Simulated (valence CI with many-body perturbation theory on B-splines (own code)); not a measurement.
# Lr96+: one-electron terms

Level of theory: valence CI with perturbative core correlation (CI+MBPT): five valence electrons over a frozen Dirac-Fock core [He], radial functions for each j: 11 s, 11 p, 10 d, 8 f, 5 g, 2 h, with the one-electron correlation potential Σ1, the two-electron term Σ2, the three-electron term Σ3, Breit, model QED; selected CI, second order for the rest, scaled by the run's own slope (own B-spline code, finite nucleus).

No measured spectrum was set against this ion. As an estimate, large intervals hold to a few tenths of a per cent, small ones and those within an open d or f shell to about a per cent. Among the levels kept, up to 7000 cm⁻¹ of a level comes from second order outside the variational space, and about a tenth of that is noise between levels of different J, which matters for small intervals.

These are the spectroscopic orbitals of the CI (the correlating ones are not listed), shaped by the core and the other valence electrons. h is the expectation value of the core's Dirac-Fock operator, without the valence repulsion; Σ1 is computed up to l = 3 at one energy for each symmetry, that of its lowest orbital but kept below the first core excitation, so for empty shells it is not the orbital's own correlation shift; Breit and QED include the response of the core.

```tsv
Orbital	h (hartree)	Σ1 (cm⁻¹)	Breit (cm⁻¹)	QED (cm⁻¹)	⟨r⟩ (bohr)
2s1/2	-1611.1	-2284	420184	599056	0.04599
3s1/2	-680.1	-620	111449	167764	0.1120
4s1/2	-368.66	-246	42479	67030	0.2093
5s1/2	-230.03	-121	20762	33066	0.3375
6s1/2	-156.87	-68.2	11639	18626	0.4966
7s1/2	-113.71	-42.1	7163	11497	0.6865
2p1/2	-1599	-8154	870700	112871	0.03637
3p1/2	-676.87	-1983	216578	23890	0.1030
4p1/2	-367.39	-768	79680	9095	0.2008
5p1/2	-229.41	-374	38628	4411	0.3294
6p1/2	-156.52	-209	21569	2466	0.4890
7p1/2	-113.49	-129	13247	1515	0.6794
2p3/2	-1323.8	-2446	179906	109211	0.04752
3p3/2	-594.83	-625	53815	29107	0.1194
4p3/2	-333.38	-249	32844	11770	0.2227
5p3/2	-212.29	-124	16592	5888	0.3571
6p3/2	-146.75	-70.5	9505	3356	0.5224
7p3/2	-107.4	-43.9	5944	2093	0.7183
3d3/2	-593.78	-255	6329	1621	0.09994
4d3/2	-332.94	-116	3548	1322	0.2037
5d3/2	-212.07	-60.9	1603	802	0.3384
6d3/2	-146.62	-35.6	971	499	0.5041
7d3/2	-107.32	-22.6	626	327	0.7006
3d5/2	-574.95	-175	1816	8501	0.1048
4d5/2	-324.9	-78.5	1034	4117	0.2097
5d5/2	-207.94	-41.1	495	2215	0.3458
6d5/2	-144.24	-24.0	302	1312	0.5129
7d5/2	-105.83	-15.2	196	837	0.7106
4f5/2	-324.77	-16.7	33.6	-854	0.1796
5f5/2	-207.88	-9.8	28.2	-395	0.3159
6f5/2	-144.21	-6.0	15.1	-215	0.4831
7f5/2	-105.8	-3.9	10.7	-130	0.6812
4f7/2	-321.03	-14.5	10.4	874	0.1828
5f7/2	-205.95	-8.3	8.7	489	0.3195
6f7/2	-143.09	-5.1	4.5	296	0.4874
7f7/2	-105.1	-3.3	3.2	192	0.6860
5g7/2	-205.94		0.1	-293	0.2785
6g7/2	-143.08		0.1	-169	0.4464
7g7/2	-105.09		0.1	-106	0.6452
5g9/2	-204.81		0.0	234	0.2809
6g9/2	-142.42		0.0	138	0.4491
7g9/2	-104.68		0.0	87.5	0.6482
6h9/2	-142.42				0.3975
6h11/2	-141.99				0.3995
```

Among the shells of the start configuration 2s2 2p3, Σ1 is largest in size for 2p1/2, where it is 0.0023 % of h.

Lowest root of each symmetry, sizes in configuration state functions:

| J | Parity | Roots | Reference | Variational | Second order | Change by selected CI (cm⁻¹) | Change by second order (cm⁻¹) |
| --- | --- | --- | --- | --- | --- | --- | --- |
| 1/2 | even | 23 | 102 | 32000 | 365644 | -69795 | -1059 |
| 3/2 | even | 29 | 157 | 32000 | 744351 | -68140 | -2734 |
| 5/2 | even | 23 | 157 | 32000 | 995612 | -59335 | -2650 |
| 7/2 | even | 9 | 110 | 31999 | 799341 | -46417 | -3024 |
| 9/2 | even | 5 | 67 | 31993 | 495061 | -45051 | -1219 |
| 11/2 | even | 1 | 27 | 28509 | 122514 | -41573 | -22 |
| 1/2 | odd | 23 | 101 | 31998 | 376903 | -57748 | -1289 |
| 3/2 | odd | 31 | 159 | 31997 | 761029 | -70983 | -1788 |
| 5/2 | odd | 22 | 151 | 32000 | 1034886 | -51980 | -3271 |
| 7/2 | odd | 11 | 113 | 31991 | 1024145 | -62401 | -2157 |
| 9/2 | odd | 3 | 65 | 32000 | 498449 | -42897 | -579 |
| 11/2 | odd | 2 | 33 | 31977 | 290330 | -63905 | -30 |

Run time: the run behind this needed 1.9 min (wall time) on one thread of Arm Neoverse V1. The host was shared with other jobs.
